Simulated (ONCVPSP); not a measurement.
# Building the ONCV potential for mendelevium (PBE, scalar-relativistic).

The input file (ONCVPSP 4.0.1):

```
# ATOM AND REFERENCE CONFIGURATION
# atsym  z   nc   nv     iexc    psfile
  Md 101.00   13    5        4      upf
#
#   n    l    f
    1    0    2.00
    2    0    2.00
    2    1    6.00
    3    0    2.00
    3    1    6.00
    3    2   10.00
    4    0    2.00
    4    1    6.00
    4    2   10.00
    4    3   14.00
    5    0    2.00
    5    1    6.00
    5    2   10.00
    5    3   13.00
    6    0    2.00
    6    1    6.00
    7    0    1.75
    7    1    0.25
#
# PSEUDOPOTENTIAL AND OPTIMIZATION
# lmax
    3
#
#   l,   rc,      ep,       ncon, nbas, qcut
    0    1.75    0.00    3    7    6.00
    1    2.95    0.00    4    8    4.10
    2    2.60    0.09    3    8    3.80
    3    1.30    0.00    4    8   11.60
#
# LOCAL POTENTIAL
# lloc, lpopt,  rc(5),   dvloc0
    4    5    1.20    4.00
#
# VANDERBILT-KLEINMAN-BYLANDER PROJECTORs
# l, nproj, debl
    0    2    3.50
    1    2    1.00
    2    1    0.70
    3    2    1.20
#
# MODEL CORE CHARGE
# icmod, fcfact, rcfact
    2    0.65    0.65
#
# LOG DERIVATIVE ANALYSIS
# epsh1, epsh2, depsh
   -4.00    5.00    0.02
#
# OUTPUT GRID
# rlmax, drl
    6.00    0.01
#
# TEST CONFIGURATIONS
# ncnf
    4
# nvcnf
#   n    l    f
    5
    5    3   13.00
    6    0    2.00
    6    1    6.00
    7    0    2.00
    7    1    0.00
#
    5
    5    3   13.00
    6    0    2.00
    6    1    6.00
    7    0    1.00
    7    1    0.00
#
    5
    5    3   13.00
    6    0    2.00
    6    1    6.00
    7    0    0.00
    7    1    0.00
#
    6
    5    3   13.00
    6    0    2.00
    6    1    6.00
    7    0    1.00
    7    1    0.00
    6    2    1.00
#
```

Command:

```bash
oncvpsp.x < Md.dat > Md.out
```

The program printed (shortened: citation, most of the input echo, consistency checks and plot data are left out):

```
ONCVPSP  (Optimized Norm-Conservinng Vanderbilt PSeudopotential)
scalar-relativistic version 4.0.1

#   n    l    f        energy (Ha)
    1    0    2.00    -5.3908772E+03
    2    0    2.00    -1.0459157E+03
    2    1    6.00    -8.3402318E+02
    3    0    2.00    -2.7159583E+02
    3    1    6.00    -2.1409343E+02
    3    2   10.00    -1.7184055E+02
    4    0    2.00    -7.2747972E+01
    4    1    6.00    -5.4075080E+01
    4    2   10.00    -3.7972211E+01
    4    3   14.00    -2.1791791E+01
    5    0    2.00    -1.6751313E+01
    5    1    6.00    -1.0756550E+01
    5    2   10.00    -5.2195769E+00
    5    3   13.00    -2.1764661E-01
    6    0    2.00    -2.2989618E+00
    6    1    6.00    -9.4809493E-01
    7    0    1.75    -1.6254331E-01
    7    1    0.25    -3.8819067E-02

Reference configufation results
  iterations    42
  all-electron total energy (Ha)   -3.56539718D+04

Begin loop to  construct optimized pseudo wave functions
and semi-local pseudopoentials for all angular momenta

Calculating optimized projector #   1

 for l=   0

    Fraction of norm inside rc  0.901846
    Optimizing pswf for qcut=   6.00 a_B^-1,  ecut=  17.97 Ha
    Residual kinetic energy error=  5.07D-05 Ha

    Energy error per electron        Cutoff
         Ha          eV             Ha
         0.01000     0.27211       11.28
         0.00100     0.02721       14.45
         0.00010     0.00272       17.16
         0.00001     0.00027       49.36

Calculating optimized projector #   2

 for l=   0

    Fraction of norm inside rc  0.038245
    Optimizing pswf for qcut=   6.00 a_B^-1,  ecut=  17.97 Ha
    Residual kinetic energy error=  2.03D-05 Ha

    Energy error per electron        Cutoff
         Ha          eV             Ha
         0.01000     0.27211        8.41
         0.00100     0.02721       12.99
         0.00010     0.00272       16.07
         0.00001     0.00027       21.84

Calculating optimized projector #   1

 for l=   1

    Fraction of norm inside rc  0.978008
    Optimizing pswf for qcut=   4.10 a_B^-1,  ecut=   8.41 Ha
    Residual kinetic energy error=  1.37D-05 Ha

    Energy error per electron        Cutoff
         Ha          eV             Ha
         0.01000     0.27211        4.99
         0.00100     0.02721        6.37
         0.00010     0.00272        7.43
         0.00001     0.00027        9.79

Calculating optimized projector #   2

 for l=   1

    Fraction of norm inside rc  0.041572
    Optimizing pswf for qcut=   4.10 a_B^-1,  ecut=   8.41 Ha
    Residual kinetic energy error=  9.48D-07 Ha

    Energy error per electron        Cutoff
         Ha          eV             Ha
         0.01000     0.27211        2.93
         0.00100     0.02721        4.81
         0.00010     0.00272        6.26
         0.00001     0.00027        7.33

WARNING wellstate: moderately localized bound state found for n= 6 l=  2
WARNING scattering state with energy  0.05000000
WARNING will be used for the first projector

   Wellstate for l =  2  n =  6
     eigenvalue =   0.0500
     asymptotic potential =   0.5500
     half-point radius =  4.0936

Calculating optimized projector #   1

 for l=   2

    Fraction of norm inside rc  0.586734
    Optimizing pswf for qcut=   3.80 a_B^-1,  ecut=   7.21 Ha
    Residual kinetic energy error=  1.93D-04 Ha

    Energy error per electron        Cutoff
         Ha          eV             Ha
         0.01000     0.27211        4.67
         0.00100     0.02721        6.34
         0.00010     0.00272        8.02
         0.00001     0.00027       35.33

   Wellstate for l =  3  n =  6
     eigenvalue =   0.9824
     asymptotic potential =   1.4824
     half-point radius =  3.7753

Calculating optimized projector #   1

 for l=   3

    Fraction of norm inside rc  0.739111
    Optimizing pswf for qcut=  11.60 a_B^-1,  ecut=  67.25 Ha
    Residual kinetic energy error=  1.32D-04 Ha

    Energy error per electron        Cutoff
         Ha          eV             Ha
         0.01000     0.27211       52.74
         0.00100     0.02721       60.87
         0.00010     0.00272       71.51
         0.00001     0.00027      159.98

Calculating optimized projector #   2

 for l=   3

    Fraction of norm inside rc  0.062189
    Optimizing pswf for qcut=  11.60 a_B^-1,  ecut=  67.25 Ha
    Residual kinetic energy error=  3.19D-05 Ha

    Energy error per electron        Cutoff
         Ha          eV             Ha
         0.01000     0.27211       45.30
         0.00100     0.02721       55.77
         0.00010     0.00272       63.75
         0.00001     0.00027       82.55

Construct Vanderbilt / Kleinmman-Bylander projectors

B matrix Hermiticity error, ll=   0
   1   2    2.5889E-04

  Orthonormal projector coefficients  1.2123E+01  1.6571E+00

B matrix Hermiticity error, ll=   1
   1   2    4.3916E-05

  Orthonormal projector coefficients  7.2659E+00  8.6525E-01

B matrix Hermiticity error, ll=   3
   1   2    2.4421E-04

  Orthonormal projector coefficients -1.0220E+01 -3.3764E+00

Model core correction analysis
  based on d2Exc/dn_idn_j

d2excae - all-electron derivatives

   -1.533787D-02   -1.425949D-02   -1.021396D-02   -1.695428D-03
   -3.989517D-04
   -1.425937D-02   -2.139308D-02   -1.648850D-02   -1.167350D-03
   -4.235101D-04
   -1.021382D-02   -1.648843D-02   -1.950009D-02   -3.555319D-03
   -5.441253D-04
   -1.695092D-03   -1.167077D-03   -3.554112D-03   -2.672879D-02
   -1.704730D-02
   -3.987024D-04   -4.234970D-04   -5.436188D-04   -1.703813D-02
   -3.096312D-02

d2excps - pseudofunction derivatives with no core correction

   -2.554122D-02   -2.092111D-02   -1.381948D-02   -2.139508D-03
   -5.433102D-04
   -2.092116D-02   -2.223860D-02   -1.712045D-02   -1.238118D-03
   -4.456062D-04
   -1.381940D-02   -1.712042D-02   -1.885291D-02   -3.695408D-03
   -5.268891D-04
   -2.139190D-03   -1.237823D-03   -3.694207D-03   -2.670772D-02
   -1.704453D-02
   -5.430644D-04   -4.455939D-04   -5.263818D-04   -1.703536D-02
   -3.096236D-02

rms 2nd derivative error    2.975129E-03

amplitude prefactor, scale prefactor
   10.1644    1.2042

d2excps - pseudofunction derivatives with core correction

   -1.681581D-02   -1.578356D-02   -1.178504D-02   -1.738973D-03
   -4.536252D-04
   -1.578348D-02   -1.895138D-02   -1.573728D-02   -9.931752D-04
   -3.849160D-04
   -1.178492D-02   -1.573722D-02   -1.828585D-02   -3.593122D-03
   -5.016354D-04
   -1.738643D-03   -9.929006D-04   -3.591921D-03   -2.668748D-02
   -1.703988D-02
   -4.533765D-04   -3.849014D-04   -5.011272D-04   -1.703071D-02
   -3.096118D-02

rms 2nd derivative error    9.036224E-04

Pseudoatom total energy -183.618973

Diagnostic tests using Vanderbilt-Kleinman-Bylander pseudopotentials
  1 or more projectors used as specified by nproj input data

   l    rcore       rmatch      e in        delta e   norm test  slope test

   0   1.7536198   1.8068635  -2.2989618   0.0000379   1.0002082   1.0002214
   0   1.7536198   1.8068635  -0.1625433   0.0000022   1.0000446   1.0000529

   1   2.9509359   3.0405327  -0.9480949   0.0000004   1.0001142   1.0001098
   1   2.9509359   3.0405327  -0.0388191   0.0000003   1.0000132   1.0000109

   2   2.6025685   2.6815882   0.0500000  -0.0000395   0.9999959   0.9999959

   3   1.3002786   1.3397579  -0.2176466   0.0000000   1.0002987   1.0002849
   3   1.3002786   1.3397579   0.9823534  -0.0000154   1.0005621   1.0005621

 Testing for bound ghosts
   n   l    E NL Schr. Eq   E Basis Diag.   E Cutoff

   1   0       -2.298924       -2.298957     61.76
   2   0       -0.162541       -0.084165     61.76

   2   1       -0.948095       -0.948068     35.07
   3   1       -0.038819       -0.013384     35.07

   3   2       -0.026266       -0.013602     38.04

   4   3       -0.217647       -0.214354    230.02

 Testing for highly-localized positive-energy ghosts
       l    <radius>/rc     E Basis Diag.   E Cutoff

       0        0.199120        0.279068     61.76  WARNING - GHOST(+)

       1        0.804705        3.532646     35.07  WARNING - GHOST(+)

Test configuration 0

   n   l     f        eae           eps        diff
   1   0  2.0000-5390.87718971
   2   0  2.0000-1045.91572611
   2   1  6.0000 -834.02317987
   3   0  2.0000 -271.59583292
   3   1  6.0000 -214.09343070
   3   2 10.0000 -171.84055003
   4   0  2.0000  -72.74797161
   4   1  6.0000  -54.07507965
   4   2 10.0000  -37.97221056
   4   3 14.0000  -21.79179101
   5   0  2.0000  -16.75131343
   5   1  6.0000  -10.75655029
   5   2 10.0000   -5.21957688
   5   3 13.0000   -0.21764661   -0.21764657    4.64D-08
   6   0  2.0000   -2.29896181   -2.29892390    3.79D-05
   6   1  6.0000   -0.94809493   -0.94809454    3.94D-07
   7   0  1.7500   -0.16254331   -0.16254110    2.21D-06
   7   1  0.2500   -0.03881907   -0.03881873    3.38D-07

    Total energies and differences
      AE_ref= -3.56539718D+04  AE_tst= -3.56539718D+04  dif=  0.00D+00
      PS_ref= -1.83618973D+02  PS_tst= -1.83618973D+02  dif=  2.84D-13
      PSP excitation error= -2.84D-13

Test configuration 1

   n   l     f        eae           eps        diff
   1   0  2.0000-5390.85750574
   2   0  2.0000-1045.89618287
   2   1  6.0000 -834.00363976
   3   0  2.0000 -271.57640343
   3   1  6.0000 -214.07400269
   3   2 10.0000 -171.82111913
   4   0  2.0000  -72.72851340
   4   1  6.0000  -54.05561797
   4   2 10.0000  -37.95274994
   4   3 14.0000  -21.77234377
   5   0  2.0000  -16.73182361
   5   1  6.0000  -10.73702552
   5   2 10.0000   -5.19999247
   5   3 13.0000   -0.19793463   -0.19792944    5.19D-06
   6   0  2.0000   -2.27891998   -2.27891596    4.01D-06
   6   1  6.0000   -0.92818090   -0.92823088   -5.00D-05
   7   0  2.0000   -0.15017472   -0.15016988    4.84D-06

    Total energies and differences
      AE_ref= -3.56539718D+04  AE_tst= -3.56540022D+04  dif= -3.04D-02
      PS_ref= -1.83618973D+02  PS_tst= -1.83649435D+02  dif= -3.05D-02
      PSP excitation error=  2.62D-05

Test configuration 2

   n   l     f        eae           eps        diff
   1   0  2.0000-5391.11243123
   2   0  2.0000-1046.15022150
   2   1  6.0000 -834.25767969
   3   0  2.0000 -271.82968120
   3   1  6.0000 -214.32727234
   3   2 10.0000 -172.07440531
   4   0  2.0000  -72.98190133
   4   1  6.0000  -54.30902385
   4   2 10.0000  -38.20614767
   4   3 14.0000  -22.02566137
   5   0  2.0000  -16.98532180
   5   1  6.0000  -10.99072172
   5   2 10.0000   -5.45402056
   5   3 13.0000   -0.45249402   -0.45260663   -1.13D-04
   6   0  2.0000   -2.53505276   -2.53493674    1.16D-04
   6   1  6.0000   -1.18354198   -1.18341286    1.29D-04
   7   0  1.0000   -0.35572857   -0.35574379   -1.52D-05

    Total energies and differences
      AE_ref= -3.56539718D+04  AE_tst= -3.56537520D+04  dif=  2.20D-01
      PS_ref= -1.83618973D+02  PS_tst= -1.83399005D+02  dif=  2.20D-01
      PSP excitation error= -1.67D-04

Test configuration 3

psatom: WARNING lschvkbb convergence error n,l,iter=   3   1   4
ea(ii),et,emin,emax -4.189991E-02 -4.608990E-02 -4.608990E-02 -4.608990E-02
run_config: WARNING for fully non-local PS atom, stg. 1
 WARNING no output for configuration 4

Test configuration 4

   n   l     f        eae           eps        diff
   1   0  2.0000-5390.87072352
   2   0  2.0000-1045.90812803
   2   1  6.0000 -834.01556937
   3   0  2.0000 -271.58839693
   3   1  6.0000 -214.08599974
   3   2 10.0000 -171.83303277
   4   0  2.0000  -72.74050813
   4   1  6.0000  -54.06758395
   4   2 10.0000  -37.96468064
   4   3 14.0000  -21.78429802
   5   0  2.0000  -16.74352537
   5   1  6.0000  -10.74857978
   5   2 10.0000   -5.21115410
   5   3 13.0000   -0.20852209   -0.20923116   -7.09D-04
   6   0  2.0000   -2.28860813   -2.28919867   -5.91D-04
   6   1  6.0000   -0.93907787   -0.93922346   -1.46D-04
   7   0  1.0000   -0.16119015   -0.16124944   -5.93D-05
   6   2  1.0000   -0.02506122   -0.02504811    1.31D-05

    Total energies and differences
      AE_ref= -3.56539718D+04  AE_tst= -3.56538661D+04  dif=  1.06D-01
      PS_ref= -1.83618973D+02  PS_tst= -1.83513186D+02  dif=  1.06D-01
      PSP excitation error= -1.78D-04
```

The run took about 9.3 s on one core of a shared server CPU.
